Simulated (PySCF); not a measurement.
C5H6O, SMILES C=C[C@H]1C=CO1.

Geometry: PBE-D3(BJ)/def2-SVP. The structure was generated by enumeration; whether it is a known compound was not checked. The values are those of a single conformer.

Calculation: PBE-D3(BJ)/def2-SVP in PySCF.

No scaling factor is applied to the harmonic values.

Computed normal modes with their intensities:
```json
[
 {"mode": "1", "ν (cm⁻¹)": "124", "IR (km/mol)": "1.2", "moving atoms (share of kinetic energy)": "C 59 %, H 31 %, O 11 %"},
 {"mode": "2", "ν (cm⁻¹)": "214", "IR (km/mol)": "0.8", "moving atoms (share of kinetic energy)": "C 61 %, H 31 %, O 8 %"},
 {"mode": "3", "ν (cm⁻¹)": "254", "IR (km/mol)": "4.1", "moving atoms (share of kinetic energy)": "C 38 %, H 38 %, O 23 %"},
 {"mode": "4", "ν (cm⁻¹)": "443", "IR (km/mol)": "8.5", "moving atoms (share of kinetic energy)": "C 57 %, H 33 %, O 10 %"},
 {"mode": "5", "ν (cm⁻¹)": "572", "IR (km/mol)": "21.0", "moving atoms (share of kinetic energy)": "H 53 %, C 36 %, O 11 %"},
 {"mode": "6", "ν (cm⁻¹)": "645", "IR (km/mol)": "0.3", "moving atoms (share of kinetic energy)": "H 43 %, C 42 %, O 15 %"},
 {"mode": "7", "ν (cm⁻¹)": "659", "IR (km/mol)": "42.3", "moving atoms (share of kinetic energy)": "H 67 %, C 29 %"},
 {"mode": "8", "ν (cm⁻¹)": "847", "IR (km/mol)": "5.5", "moving atoms (share of kinetic energy)": "C 48 %, H 46 %"},
 {"mode": "9", "ν (cm⁻¹)": "861", "IR (km/mol)": "19.4", "moving atoms (share of kinetic energy)": "C 42 %, H 35 %, O 24 %"},
 {"mode": "10", "ν (cm⁻¹)": "891", "IR (km/mol)": "36.5", "moving atoms (share of kinetic energy)": "C 55 %, O 26 %, H 20 %"},
 {"mode": "11", "ν (cm⁻¹)": "906", "IR (km/mol)": "7.7", "moving atoms (share of kinetic energy)": "H 59 %, C 41 %"},
 {"mode": "12", "ν (cm⁻¹)": "909", "IR (km/mol)": "25.3", "moving atoms (share of kinetic energy)": "H 65 %, C 34 %"},
 {"mode": "13", "ν (cm⁻¹)": "975", "IR (km/mol)": "10.6", "moving atoms (share of kinetic energy)": "H 68 %, C 28 %"},
 {"mode": "14", "ν (cm⁻¹)": "988", "IR (km/mol)": "10.0", "moving atoms (share of kinetic energy)": "H 80 %, C 17 %"},
 {"mode": "15", "ν (cm⁻¹)": "1025", "IR (km/mol)": "59.3", "moving atoms (share of kinetic energy)": "H 66 %, C 21 %, O 13 %"},
 {"mode": "16", "ν (cm⁻¹)": "1056", "IR (km/mol)": "5.7", "moving atoms (share of kinetic energy)": "C 45 %, H 45 %, O 10 %"},
 {"mode": "17", "ν (cm⁻¹)": "1129", "IR (km/mol)": "8.2", "moving atoms (share of kinetic energy)": "H 64 %, C 30 %"},
 {"mode": "18", "ν (cm⁻¹)": "1132", "IR (km/mol)": "21.2", "moving atoms (share of kinetic energy)": "H 54 %, C 33 %, O 13 %"},
 {"mode": "19", "ν (cm⁻¹)": "1242", "IR (km/mol)": "10.5", "moving atoms (share of kinetic energy)": "H 64 %, C 33 %"},
 {"mode": "20", "ν (cm⁻¹)": "1260", "IR (km/mol)": "4.1", "moving atoms (share of kinetic energy)": "H 60 %, C 36 %"},
 {"mode": "21", "ν (cm⁻¹)": "1293", "IR (km/mol)": "3.3", "moving atoms (share of kinetic energy)": "H 48 %, C 46 %"},
 {"mode": "22", "ν (cm⁻¹)": "1370", "IR (km/mol)": "7.1", "moving atoms (share of kinetic energy)": "H 77 %, C 22 %"},
 {"mode": "23", "ν (cm⁻¹)": "1587", "IR (km/mol)": "17.0", "moving atoms (share of kinetic energy)": "C 88 %, H 12 %"},
 {"mode": "24", "ν (cm⁻¹)": "1674", "IR (km/mol)": "5.5", "moving atoms (share of kinetic energy)": "C 90 %, H 10 %"},
 {"mode": "25", "ν (cm⁻¹)": "2972", "IR (km/mol)": "15.2", "moving atoms (share of kinetic energy)": "H 92 %"},
 {"mode": "26", "ν (cm⁻¹)": "3077", "IR (km/mol)": "6.2", "moving atoms (share of kinetic energy)": "H 94 %"},
 {"mode": "27", "ν (cm⁻¹)": "3090", "IR (km/mol)": "5.9", "moving atoms (share of kinetic energy)": "H 93 %"},
 {"mode": "28", "ν (cm⁻¹)": "3146", "IR (km/mol)": "7.6", "moving atoms (share of kinetic energy)": "H 91 %, C 9 %"},
 {"mode": "29", "ν (cm⁻¹)": "3189", "IR (km/mol)": "3.0", "moving atoms (share of kinetic energy)": "H 89 %, C 11 %"},
 {"mode": "30", "ν (cm⁻¹)": "3228", "IR (km/mol)": "1.2", "moving atoms (share of kinetic energy)": "H 90 %, C 10 %"}
]
```
